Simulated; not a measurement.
Results of a calculation; reference values are marked as such.
Problem. Rg, configuration [Hg] 5f14 6p5.5 6d10 7s1 7d0.5 (fractional occupations, a model configuration). Code: a radial shooting solver on a logarithmic mesh with Libxc functionals. Model: Dirac Kohn-Sham, exchange-only LDA, spin-unpolarised, spherical densities, finite nucleus; open shells fill j = l - 1/2 first; Fermi nuclear charge, rms radius 6.05 fm (estimated from 0.836 A^(1/3) + 0.57 fm). Some entries of the table are withheld. Estimate them.

orbital,occ.,eigenvalue (eV),<r^2> (bohr^2),<1/r> (bohr^-1)
1s1/2,2,-186582.4,0.0001458,181.4
2s1/2,2,-37732.56,0.002073,48.46
2p1/2,2,-36782.48,0.001337,49.12
2p3/2,4,-26495.06,0.002485,28.44
3s1/2,2,-10076.01,0.01368,17.01
3p1/2,2,-9603.610,0.01194,17.08
3p3/2,4,-7122.910,0.01791,11.57
3d3/2,4,-6370.842,0.01311,11.48
3d5/2,6,-5941.497,0.01463,10.64
4s1/2,2,-2856.249,0.06162,7.243
4p1/2,2,-2624.393,0.05973,7.176
4p3/2,4,-1920.521,0.08396,5.298
4d3/2,4,-1556.312,0.07979,5.133
4d5/2,6,-1441.442,0.08671,4.834
4f5/2,6,-962.7304,0.07451,4.621
4f7/2,8,-929.0704,0.07755,4.509
5s1/2,2,-730.8410,0.2390,3.346
5p1/2,2,-627.4172,0.2481,3.247
5p3/2,4,-426.7134,0.3463,2.515
5d3/2,4,-275.3561,0.3931,2.311
5d5/2,6,-246.8052,0.4284,2.186
6s1/2,2,-128.9155,1.013,(1)
6p1/2,2,-92.2708,1.166,1.360
5f5/2,6,(2),0.6096,1.802
5f7/2,8,(3),0.6405,1.754
6p3/2,3.5,-51.8724,1.785,1.042
6d3/2,4,-11.4187,3.450,0.7591
7s1/2,1,-10.9774,7.075,0.5127
6d5/2,6,-8.5232,4.152,0.6935
7d3/2,0.5,-0.2110,409.4,0.06116
7d5/2,0,-0.2089,415.3,0.06046

Solution. 
(1) 6s1/2 <1/r> (bohr^-1): 1.472
(2) 5f5/2 eigenvalue (eV): -69.4363
(3) 5f7/2 eigenvalue (eV): -63.5953

The run behind this took 0.26 s on one thread (processor not recorded).
